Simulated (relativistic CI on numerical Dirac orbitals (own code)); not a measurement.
Electric-dipole lines of Cf LIII

Method of calculation: Dirac-Coulomb-Breit CI, orbitals from a KLI potential per configuration, QED by a radiative potential, unscaled Slater integrals (own radial code, finite nucleus).

Configuration list (outside the closed core [Ar] 3d10): 4s2 4p6 4d10, 4s2 4p6 4d9 4f, 4s2 4p5 4d10 4f, 4s 4p6 4d10 4f, 4s2 4p6 4d9 5s, 4s2 4p6 4d9 5p, 4s2 4p6 4d9 5d, 4s2 4p5 4d10 5s, 4p6 4d10 4f2, 4p6 4d9 4f3, 4p5 4d10 4f3, 4p6 4d9 4f2 5s, 4p6 4d9 4f2 5p, 4p6 4d9 4f2 5d. Double excitations out of closed p, d and f shells are left out; levels of such configurations are missing from the list, as are those of other unlisted configurations, and high levels can miss mixing partners. These lack a partner that the ground configuration has and come out too high: 4s2 4p5 4d10 5s.

| λ vac (nm) | Lower | Upper | A (s⁻¹) | gf | Branching (%) |
| --- | --- | --- | --- | --- | --- |
| 0.97227 | 4s2 4p6 4d10 1S_0 [1] | 4s2 4p5 4d10 5s 1P°_1 [53] | 1.61e+13 | 6.84e-01 | 82.2 |
| 1.0772 | 4s2 4p6 4d10 1S_0 [1] | 4s2 4p6 4d9 5p 1P°_1 [44] | 1.16e+13 | 6.05e-01 | 91.7 |
| 1.1604 | 4s2 4p6 4d10 1S_0 [1] | 4s2 4p6 4d9 5p 3D°_1 [37] | 8.96e+12 | 5.42e-01 | 99.4 |
| 1.7864 | 4s2 4p6 4d9 4f 3F°_2 [15] | 4s2 4p5 4d10 4f 3F_2 [39] | 6.69e+12 | 1.60e+00 | 39.8 |
| 1.7950 | 4s2 4p6 4d9 4f 3D°_2 [17] | 4s2 4p5 4d10 4f 3D_3 [40] | 6.00e+12 | 2.03e+00 | 35.3 |
| 1.8008 | 4s2 4p6 4d9 4f 3H°_5 [18] | 4s2 4p5 4d10 4f 3G_4 [41] | 1.05e+13 | 4.61e+00 | 61.6 |
| 1.8026 | 4s2 4p6 4d9 4f 3H°_4 [14] | 4s2 4p5 4d10 4f 3G_3 [38] | 1.10e+13 | 3.75e+00 | 64.6 |
| 1.8167 | 4s2 4p6 4d9 4f 3G°_4 [20] | 4s2 4p5 4d10 4f 3G_4 [41] | 4.84e+12 | 2.15e+00 | 28.3 |
| 1.8191 | 4s2 4p6 4d9 4f 3F°_3 [19] | 4s2 4p5 4d10 4f 3D_3 [40] | 6.18e+12 | 2.15e+00 | 36.4 |
| 1.8323 | 4s2 4p6 4d9 4f 3G°_3 [16] | 4s2 4p5 4d10 4f 3G_3 [38] | 4.52e+12 | 1.59e+00 | 26.6 |
| 2.1223 | 4s2 4p5 4d10 4f 3G_5 [26] | 4s 4p6 4d10 4f 3F°_4 [58] | 6.68e+12 | 4.06e+00 | 60.6 |
| 2.1238 | 4s2 4p5 4d10 4f 3G_4 [23] | 4s 4p6 4d10 4f 3F°_3 [51] | 6.86e+12 | 3.25e+00 | 62.0 |
| 2.7877 | 4s2 4p6 4d10 1S_0 [1] | 4s2 4p6 4d9 4f 1P°_1 [21] | 1.05e+13 | 3.69e+00 | 100.0 |
| 3.3403 | 4s2 4p6 4d9 4f 3F°_4 [10] | 4s2 4p5 4d10 4f 3F_4 [28] | 9.06e+11 | 1.36e+00 | 31.4 |
| 3.3571 | 4s2 4p6 4d9 4f 3H°_5 [4] | 4s2 4p5 4d10 4f 3G_4 [23] | 2.22e+12 | 3.38e+00 | 78.3 |
| 3.3599 | 4s2 4p6 4d9 4f 3H°_6 [8] | 4s2 4p5 4d10 4f 3G_5 [26] | 2.15e+12 | 4.00e+00 | 76.2 |
| 3.3629 | 4s2 4p6 4d9 5s 3D_3 [30] | 4s2 4p5 4d10 5s 3P°_2 [52] | 2.94e+12 | 2.49e+00 | 84.9 |
| 3.3635 | 4s2 4p6 4d9 4f 3F°_3 [6] | 4s2 4p5 4d10 4f 3F_3 [25] | 8.00e+11 | 9.50e-01 | 27.9 |
| 3.3635 | 4s2 4p6 4d9 4f 3D°_2 [5] | 4s2 4p5 4d10 4f 3D_2 [24] | 1.05e+12 | 8.88e-01 | 36.9 |
| 3.3642 | 4s2 4p6 4d9 4f 3G°_5 [11] | 4s2 4p5 4d10 4f 3F_4 [28] | 1.61e+12 | 2.46e+00 | 55.8 |
| 3.3717 | 4s2 4p6 4d9 4f 3G°_4 [7] | 4s2 4p5 4d10 4f 3F_3 [25] | 1.77e+12 | 2.11e+00 | 61.6 |
| 3.3853 | 4s2 4p6 4d9 4f 3F°_4 [10] | 4s2 4p5 4d10 4f 1F_3 [27] | 1.04e+12 | 1.25e+00 | 36.9 |
| 3.4019 | 4s2 4p6 4d9 4f 3F°_3 [6] | 4s2 4p5 4d10 4f 3D_2 [24] | 1.22e+12 | 1.06e+00 | 43.1 |
| 3.4203 | 4s2 4p6 4d9 4f 3D°_3 [12] | 4s2 4p5 4d10 4f 1F_3 [27] | 1.06e+12 | 1.30e+00 | 37.5 |
| 4.2751 | 4s2 4p6 4d9 5p 3F°_2 [36] | 4s2 4p6 4d9 5d 3G_3 [66] | 2.04e+12 | 3.90e+00 | 45.5 |
| 4.2851 | 4s2 4p6 4d9 5p 3F°_3 [35] | 4s2 4p6 4d9 5d 3G_4 [55] | 2.03e+12 | 5.02e+00 | 44.7 |
| 5.0446 | 4s2 4p6 4d9 5s 3D_2 [33] | 4s2 4p6 4d9 5p 3F°_3 [48] | 1.23e+12 | 3.27e+00 | 99.4 |
| 5.0464 | 4s2 4p6 4d9 5s 3D_3 [30] | 4s2 4p6 4d9 5p 3F°_4 [42] | 1.23e+12 | 4.23e+00 | 99.8 |
| 7.6955 | 4s2 4p6 4d9 5p 3F°_3 [48] | 4s2 4p6 4d9 5d 3G_4 [71] | 4.79e+11 | 3.82e+00 | 18.4 |
| 7.6980 | 4s2 4p6 4d9 5p 3F°_4 [42] | 4s2 4p6 4d9 5d 3G_5 [61] | 4.78e+11 | 4.68e+00 | 18.1 |

Terms are leading LS components. Brackets give the number of a level in order of energy, since labels repeat. The list gives strong lines, with weight on those to low levels, without lines whose two gauges differ by over a factor of 2.5, among the lowest 200 of 2548 levels, so that lines to higher ones, which can be the strongest, are missing. Levels whose partners in the same complex of configurations lie outside the list can be far off, and so can their lines. Rates are taken at the computed energies, electric ones in the length gauge.

At this charge energies of transitions that change n are usually good to better than 1 %, and those within a shell (Δn = 0) to a few per cent.

LS names give the leading component of a level, which can be under half, so a name can repeat, a term be missing and a line seem to break the LS rules.

Timing: the run behind this took 2 s on one thread of Intel Xeon Platinum 8375C (Ice Lake). The host was shared, so the time is rough.
